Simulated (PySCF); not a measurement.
Geometry (Å), atoms numbered from 1 in this order:
```xyz
12

Si    0.718   -0.529    0.993
H     1.943    0.087    1.591
H     0.437   -1.818    1.698
C     0.779   -0.687   -0.906
Si   -0.681    0.537   -0.985
H    -1.912   -0.018   -1.631
H    -0.337    1.836   -1.644
C    -0.778    0.652    0.915
H     0.549   -1.696   -1.282
H     1.709   -0.348   -1.386
H    -0.609    1.656    1.333
H    -1.702    0.247    1.355
```

- coordinates at the PBE0-D3(BJ)/def2-SVP level
- B3LYP/pcSseg-1 with gauge-including orbitals
- run in PySCF
- equivalent nuclei averaged, non-relativistic Hamiltonian, one computed conformer, isolated molecule

References, each an isolated molecule treated in the same way: TMS for $^{13}$C, $^{1}$H, $^{29}$Si.

| atoms | nucleus | count | δ (ppm) |
| --- | --- | --- | --- |
| C4/C8 | $^{13}$C | 2 | -8.3 |
| Si1/Si5 | $^{29}$Si | 2 | -27.2 |
| H2/H3/H6/H7 | $^{1}$H | 4 | ? |
| H9/H10/H11/H12 | $^{1}$H | 4 | ? |

**Question.** Fill in the missing shifts.

**Answer.** 
- H2/H3/H6/H7: 4.98 ppm, hydrogen on a silicon bonded to 2 C
- H9/H10/H11/H12: 0.49 ppm, hydrogen on a carbon bonded to 2 Si

Shifts are as computed. Against solution values, carbons near 30 ppm lie about +2 ppm off and those near 130 ppm about +6 ppm. Of 1211 compounds with measured shifts, 218 miss one by over three times the rms of a fit or turn the order of signals round; such compounds aren't used in these exercises.

Cost: the B3LYP/pcSseg-1 NMR shielding run behind this (12 atoms in its input) needed 3.6 s (wall time) on one thread of AMD EPYC 9R45, with a peak memory of 0.68 GiB. The host was shared, so the time is rough.
